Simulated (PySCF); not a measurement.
## Spin-rotation constants: `CO[C@@H](F)[C@@H]1C[CH2][GeH2]1`, C₅H₁₁FGeO

Molfile (atoms numbered from 1):
```
C5H11FGeO
     RDKit          3D

 19 19  0  0  0  0  0  0  0  0999 V2000
    2.4574    0.8669    0.1905 C   0  0  0  0  0  0  0  0  0  0  0  0
    1.1323    0.3821    0.2737 O   0  0  0  0  0  0  0  0  0  0  0  0
    0.8962   -0.8065   -0.3674 C   0  0  1  0  0  0  0  0  0  0  0  0
    1.5932   -1.8181    0.2902 F   0  0  0  0  0  0  0  0  0  0  0  0
   -0.5770   -1.1006   -0.2816 C   0  0  2  0  0  0  0  0  0  0  0  0
   -1.4188   -0.1127   -1.1082 C   0  0  0  0  0  0  0  0  0  0  0  0
   -1.7780    0.9689   -0.0705 C   0  0  0  0  0  0  0  0  0  0  0  0
   -1.2842   -0.2785    1.4000 Ge  0  0  0  0  0  4  0  0  0  0  0  0
    2.4771    1.8006    0.7475 H   0  0  0  0  0  0  0  0  0  0  0  0
    2.7357    1.0491   -0.8534 H   0  0  0  0  0  0  0  0  0  0  0  0
    3.1606    0.1574    0.6342 H   0  0  0  0  0  0  0  0  0  0  0  0
    1.2989   -0.8136   -1.3987 H   0  0  0  0  0  0  0  0  0  0  0  0
   -0.7393   -2.1455   -0.5417 H   0  0  0  0  0  0  0  0  0  0  0  0
   -0.8912    0.2750   -1.9818 H   0  0  0  0  0  0  0  0  0  0  0  0
   -2.3210   -0.6153   -1.4572 H   0  0  0  0  0  0  0  0  0  0  0  0
   -1.1097    1.8234   -0.1347 H   0  0  0  0  0  0  0  0  0  0  0  0
   -2.8013    1.3277   -0.1507 H   0  0  0  0  0  0  0  0  0  0  0  0
   -0.3836    0.0971    2.5432 H   0  0  0  0  0  0  0  0  0  0  0  0
   -2.4572   -1.0480    1.9769 H   0  0  0  0  0  0  0  0  0  0  0  0
  1  2  1  0
  2  3  1  0
  3  4  1  0
  3  5  1  0
  5  6  1  0
  6  7  1  0
  7  8  1  0
  8  5  1  0
  1  9  1  0
  1 10  1  0
  1 11  1  0
  3 12  1  6
  5 13  1  6
  6 14  1  0
  6 15  1  0
  7 16  1  0
  7 17  1  0
  8 18  1  0
  8 19  1  0
M  END
```

The calculation used GIAO PBE0/3-21G magnetisability, rotational g tensor and spin-rotation constants, non-relativistic, gas phase in PySCF 2.14.0. Geometry: GFN2-xTB.

The calculation is non-relativistic, which matters for the atoms heavier than Zn.

(1) Give the nuclear spin-rotation constants along the inertial axes (H = +C I·J) beside the isotropic shieldings.

Results:

(1) Rotational constants 2.1581, 1.0086, 0.9797 GHz. A star marks the isotopologue with that one atom substituted, in its own axes.
| atom | isotope | Caa (kHz) | Cbb (kHz) | Ccc (kHz) | mean (kHz) | σ (ppm) |
| --- | --- | --- | --- | --- | --- | --- |
| F4 | 19F | 2.092 | 0.613 | 0.513 | 1.073 | 346.8 |
| H9 | 1H | -0.241 | -0.109 | 0.044 | -0.102 | 28.8 |
| H10 | 1H | -0.186 | -0.015 | -0.087 | -0.096 | 29.6 |
| H11 | 1H | -0.139 | -0.010 | -0.098 | -0.082 | 28.9 |
| H12 | 1H | -0.090 | -0.040 | -0.070 | -0.067 | 27.7 |
| H13 | 1H | -0.257 | -0.109 | 0.018 | -0.116 | 31.1 |
| H14 | 1H | -0.114 | -0.030 | -0.125 | -0.090 | 31.3 |
| H15 | 1H | -0.103 | -0.114 | -0.037 | -0.085 | 30.6 |
| H16 | 1H | -0.170 | -0.088 | -0.038 | -0.099 | 31.1 |
| H17 | 1H | 0.001 | -0.093 | -0.122 | -0.071 | 31.7 |
| H18 | 1H | -0.174 | -0.059 | -0.020 | -0.084 | 28.2 |
| H19 | 1H | -0.018 | -0.069 | -0.077 | -0.055 | 28.2 |
| C1 | 13C* | 0.255 | 0.176 | 0.161 | 0.198 | 158.2 |
| O2 | 17O* | -0.265 | -0.079 | -0.063 | -0.136 | 285.5 |
| C3 | 13C* | 0.540 | 0.215 | 0.236 | 0.331 | 104.0 |
| C5 | 13C* | 0.300 | 0.128 | 0.143 | 0.191 | 170.3 |
| C6 | 13C* | 0.259 | 0.109 | 0.117 | 0.162 | 183.9 |
| C7 | 13C* | 0.232 | 0.109 | 0.090 | 0.143 | 193.3 |
| Ge8 | 73Ge* | -0.364 | -0.177 | -0.164 | -0.235 | 1946.9 |

For the geometry as given, no vibrational averaging.

The PySCF run behind this (19 atoms in its input) needed 31 s of wall time on one thread of Arm Neoverse N1, with a peak memory of 0.73 GiB. The host was shared with other jobs, which can slow a run.
